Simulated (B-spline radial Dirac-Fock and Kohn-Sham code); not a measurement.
# Form factor and incoherent scattering function of Mt¹⁰⁷⁺

System: the Mt¹⁰⁷⁺ ion, configuration 1s2 (predicted ground configuration).

Model: relativistic Hartree-Fock (Dirac-Fock) wave functions, averaged over the configuration. Program: a radial B-spline solver. f₀ is the Fourier transform of the spherical electron density, S the Waller-Hartree incoherent function, and s = sin θ/λ.

| s (Å⁻¹) | f₀ | S |
| --- | --- | --- |
| 0 | 2.000 | 0.000 |
| 0.09 | 2.000 | 0.000 |
| 0.11 | 2.000 | 0.000 |
| 0.13 | 2.000 | 0.000 |
| 0.16 | 2.000 | 0.000 |
| 0.19 | 2.000 | 0.000 |
| 0.23 | 2.000 | 0.000 |
| 0.28 | 2.000 | 0.000 |
| 0.34 | 2.000 | 0.001 |
| 0.41 | 2.000 | 0.001 |
| 0.49 | 1.999 | 0.001 |
| 0.6 | 1.999 | 0.002 |
| 0.72 | 1.999 | 0.002 |
| 0.87 | 1.998 | 0.003 |
| 1.06 | 1.997 | 0.005 |
| 1.28 | 1.996 | 0.007 |
| 1.55 | 1.995 | 0.011 |
| 1.88 | 1.992 | 0.016 |
| 2.27 | 1.988 | 0.023 |
| 2.75 | 1.983 | 0.034 |
| 3.33 | 1.975 | 0.049 |
| 4.03 | 1.964 | 0.071 |
| 4.88 | 1.948 | 0.104 |

f₀ starts at the number of electrons, 2. The sum of ⟨r²⟩ over the electrons is 0.0003065 bohr².

Values without a named source are computed, but for edge energies of neutral atoms, which are taken from tables.
